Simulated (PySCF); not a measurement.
Bonds (- single, = double, # triple, : aromatic): C1-C2, C2:C3, C3:N4, N4:P5, P5:C6, C6-C7, C6:C8, C8:C2. C1 carries H9, H10, H11; C3 carries H12; C7 carries H13, H14, H15; C8 carries H16.

Geometry: PBE0-D3(BJ)/def2-SVP; GIAO shifts from PySCF, gas phase, non-relativistic, averaged over equivalent atoms.

At PBE0/def2-SVP (156 basis functions, 18 s wall time on 1 thread of an Arm Neoverse V1, shared host):
```csv
atoms,δ (ppm)
C6,175.5
C3,153.1
C8,137.8
C2,127.8
C1,21.8
C7,20.6
N4,400.0
P5,264.6
H12,9.26
H16,7.59
H13/H14/H15,2.42
H9/H10/H11,2.28
```

Shifts are taken against calculated references (same method and geometry level): TMS for ¹³C (σ = 193.72 ppm) and ¹H (σ = 31.34 ppm); NH3 for ¹⁵N (σ = 269.84 ppm); ³¹P (σ = 385.86 ppm) against H3PO4.

Task: Predict the values at PBE0/def2-TZVP on the same geometry.

Result: 
```
      atoms  δ at PBE0/def2-TZVP  change
         C6                183.6    +8.1
         C3                162.1    +9.0
         C8                145.7    +7.9
         C2                135.9    +8.1
         C1                 22.4    +0.6
         C7                 21.1    +0.5
         N4                413.7   +13.7
         P5                276.9   +12.3
        H12                 9.60   +0.34
        H16                 7.83   +0.24
H13/H14/H15                 2.53   +0.11
 H9/H10/H11                 2.42   +0.14
```

Scale: TMS for ¹³C (σ = 186.65 ppm), ¹H (σ = 31.48 ppm); NH3 for ¹⁵N (σ = 265.93 ppm); H3PO4 for ³¹P (σ = 280.95 ppm) (reference shieldings calculated alike).

The largest change is at N4 (pyridine-type ring nitrogen). Cost: 302 basis functions, 55 s wall time on 1 thread of an Arm Neoverse V1, shared host. The order of the carbon signals is the same at both levels.

Experimental scales use liquid or dissolved standards, which lie at an offset from isolated NH3 (liquid NH3: subtract about 20 ppm) and H3PO4. Unscaled 15N shifts of sp2 nitrogen come out 20 to 40 ppm too high even then.
